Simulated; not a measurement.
A set of 12 reactions (ligand exchange), with CCSD(T)/CBS values in kJ/mol:

```
                                                                         reaction      ΔE
                        `[NH2][GeH2][CH2]Cl` + `FCS` → `[NH2][GeH2][S]CF` + `CCl`   -71.9
                                    `CCB(N)S` + `O[SiH3]` → `NB(S)O[SiH3]` + `CC`  -109.6
`[AlH2][NH][SiH2][GeH3]` + `CN[SiH3]` → `C[N]([SiH3])[GeH3]` + `[AlH2][NH][SiH3]`     4.3
                        `[SiH3][SiH2][InH2]` + `BN` → `BN[SiH2][SiH3]` + `[InH3]`    11.5
               `[OH][Sn]([OH])([OH])[F]` + HBr → `[OH][Sn]([OH])([OH])[Br]` + H–F   -52.6
                       `CSS[SiH2][SiH3]` + `B[SeH]` → `B[Se][SiH2][SiH3]` + `CSS`     1.5
                    `C[CH](C)[Ga]([OH])[SH]` + H₂S → `[OH][Ga]([SH])[SH]` + `CCC`  -100.2
         `B[O][Ga]([Cl])[O][SiH3]` + `C=CS` → `BSC=C` + `[OH][Ga]([Cl])[O][SiH3]`    22.7
                                                `CCB(S)S` + H₂S → `SB(S)S` + `CC`   -57.2
                                                `CCB(N)S` + H₂S → `NB(S)S` + `CC`   -53.9
             `O=[C]([AlH2])O[SiH3]` + `NB(O)F` → `OB(F)[NH][AlH2]` + `O=CO[SiH3]`  -110.9
          `[CH3][Sn]([CH3])([CH3])[Br]` + HI → `[CH3][Sn]([CH3])([CH3])[I]` + HBr    -8.1
```

Gas-phase electronic energies from the program, PBE0-D4/def2-TZVP geometries. CCSD(T)/CBS is the MP2 limit (def2-TZVPP, def2-QZVPP) plus CCSD(T) − MP2 in def2-TZVPP, frozen cores. This one scheme is used for every species. Functionals use def2-TZVPP. B3LYP here is the variant with VWN-RPA as its local correlation; programs differ in this. Elements past krypton have def2 core potentials. For Br, Ga, Ge, I, In, Se, Sn outer-core shells are correlated without core-valence functions, which leaves a few kJ/mol of doubt a bond. Scalar relativity is left out up to krypton. Each species was taken in one conformer, which may not be the lowest.

Question: Give the mean, mean absolute and largest difference (level minus CCSD(T)/CBS, kJ/mol) for: PBE-D4, B3LYP-D4, ωB97M-V, B2PLYP, PBE, r2SCAN, PBE0, HF/def2-TZVPP, MP2/def2-TZVPP, SCS-MP2/def2-TZVPP, CCSD(T)/def2-TZVPP, HF/def2-QZVPP, HF/CBS(def2), MP2/CBS(def2). (An estimate is asked.)

Answer: the program gave:
```tsv
level	mean	mean absolute	largest
PBE-D4	2.0	6.7	17.2
B3LYP-D4	-0.3	4.4	-8.2
ωB97M-V	0.6	2.9	7.1
B2PLYP	-1.4	4.3	-10.4
PBE	1.8	8.0	20.3
r2SCAN	-1.1	5.4	-11.4
PBE0	-0.1	5.8	16.2
HF/def2-TZVPP	-5.9	11.7	-28.3
MP2/def2-TZVPP	-2.8	3.0	-10.1
SCS-MP2/def2-TZVPP	-2.4	4.5	-12.3
CCSD(T)/def2-TZVPP	0.3	2.5	5.5
HF/def2-QZVPP	-5.6	12.0	-27.7
HF/CBS(def2)	-5.6	12.1	-27.6
MP2/CBS(def2)	-3.1	3.4	-7.2
```

The largest T1 diagnostic in the set is 0.016, for `O=[C]([AlH2])O[SiH3]` (customary mark 0.02).

CCSD(T)/CBS is a level of theory with its own doubt, and the functionals carry their triple-zeta basis error, so these figures describe this set and don't rank the functionals.

Wall-clock times of runs on species here (2 to 15 atoms): PBE-D4/def2-TZVPP single point (42 runs), 0.2 to 18 s each on 2 to 4 threads, plus one NVIDIA H100 GPU for 4 of the runs; B97M-V/def2-TZVPP single point (36 runs), 0.45 to 23 s each on 2 to 4 threads, plus one NVIDIA H100 GPU for 3 of the runs; MP2/def2-QZVPP single point (31 runs), 2.4 to 84 s each on 2 to 4 threads, plus one NVIDIA H100 GPU for 7 of the runs; PBE0-D4/def2-TZVP vibrational analysis (36 runs), 1.2 s to 9.5 min each on 2 to 4 threads, plus one NVIDIA H100 GPU for 4 of the runs. They ran on various AMD EPYC, Arm Neoverse and Intel Xeon processors (where recorded). Some hosts and some GPUs were shared, so the times are rough. The program was a development build.
